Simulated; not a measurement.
## Energy profile

The step: C₂H₇AlO ([CH3][Al]([CH3])[OH]) + H₂O → CH₅AlO₂ ([CH3][Al]([OH])[OH]) + CH₄; bonds formed: C2–H5; dative contacts that become bonds: Al1–O6; bonds broken: Al1–C2, H5–O6 (atoms numbered as in the saddle structure below).

```
14
angstrom
Al 0.2001 -0.4182 -0.1609
C 0.3330 1.5988 0.4895
C -1.4476 -1.2667 0.4299
O 1.7326 -1.1779 -0.0538
H 0.3487 1.1980 -0.9415
O 0.1949 0.4206 -1.8283
H 0.9216 2.4655 0.1681
H 0.8600 1.2493 1.3881
H -0.6515 1.9602 0.7916
H -1.5666 -2.2620 -0.0099
H -2.3262 -0.6790 0.1488
H -1.4750 -1.3911 1.5171
H 1.8844 -1.9946 0.4156
H 0.9917 0.2969 -2.3542
```

Electronic energies by CCSD(T) at an estimated basis limit (MP2 extrapolated from triple and quadruple zeta, plus CCSD(T) − MP2 in triple zeta), on PBE0-D4/def2-TZVP structures; C$_{2}$H$_{9}$AlO$_{2}$, singlet; no counterpoise correction. Program: an electronic-structure code. Basis: def2-TZVPP and def2-QZVPP. Cores are frozen in the correlated methods. Extrapolation: Hartree–Fock as exp(−7.88 √X), correlation as X^−2.97.

Give the profile in kcal/mol, counted from the separated reactants. (To be estimated.)

The calculation gives:
```
                                                                                                                                                    point  kcal/mol
separated: C$_{2}$H$_{7}$AlO (linked as [CH3][Al]([CH3])[OH]; Al1, C2, C3, O4, H7, H8, H9, H10, H11, H12, H13; singlet) + H$_{2}$O (H5, O6, H14; singlet)      0.00
                                                                                                                                          start structure    -18.88
                                                                                                                                                   saddle      0.17
                                                                                                                                            end structure    -36.70
 separated: CH$_{5}$AlO$_{2}$ (linked as [CH3][Al]([OH])[OH]; Al1, C3, O4, O6, H10, H11, H12, H13, H14; singlet) + CH$_{4}$ (C2, H5, H7, H8, H9; singlet)    -34.58
```

The T1 diagnostic stays at or below 0.012.

The step is the kind of ligand exchange by which a precursor binds to a hydroxyl group, or is hydrolysed, in atomic layer deposition of oxides.

For scale, one of the runs: CCSD(T)/def2-TZVPP, 292 basis functions, launched by `dft run in.yaml --threads 8 --pin off --events-out ev --progress --plain --max-ram 19148MiB`. Time: 3.2 min of wall clock on 8 CPU threads of an Intel Xeon; the host was shared. Peak host memory: 9.6 GiB.
